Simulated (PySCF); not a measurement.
Members of one family of related compounds. Computed with TDDFT PBE0/def2-SVPD, vertical, gas phase, core orbitals frozen in the response in PySCF 2.14.0, density-fitted response routines. Geometries: PBE0-D3(BJ)/def2-SVP; one conformer of each isolated species. Triplets are in the Tamm–Dancoff approximation. 'Strongest' means the level of largest summed f among the lowest 10 singlets; it needn't be the same kind of state in each.

Problem. Rank by computed LUMO energy, lowest first.
A. `CO[SiH2]P[SiH3]`
B. `O=CO[SiH2]P[SiH3]`
C. `[SiH3]P[SiH2]c1cccs1`
D. `[SiH3]N[SiH2]P[SiH3]`
E. `CC(=S)[SiH2]P[SiH3]`

Solution. E (-2.68 eV), C (-1.01 eV), B (-0.62 eV), D (-0.32 eV), A (-0.14 eV).

```csv
SMILES,LUMO (eV),first f ≥ 0.01 (nm),T1 (eV),HOMO (eV),strongest (eV),S1 (eV),S1 mainly
CC(=S)[SiH2]P[SiH3],-2.68,234,1.68,-6.62,5.46,2.22,H→L (100%)
[SiH3]P[SiH2]c1cccs1,-1.01,236,3.61,-6.99,5.25,5.25,H→L (89%)
O=CO[SiH2]P[SiH3],-0.62,210,5.27,-7.52,7.43,5.79,H→L (45%)
[SiH3]N[SiH2]P[SiH3],-0.32,202,5.29,-7.25,6.52,5.76,H→L (86%)
CO[SiH2]P[SiH3],-0.14,203,5.43,-7.49,6.63,6.10,H→L (55%)
```

H and L stand for HOMO and LUMO.

Run times: 5 timed runs behind this (TDDFT PBE0/def2-SVPD; inputs of 13 to 17 atoms) took 86 s to 11 min of wall time each (median 2.9 min), on one thread of various Arm Neoverse processors. The hosts were shared, so the times are rough.
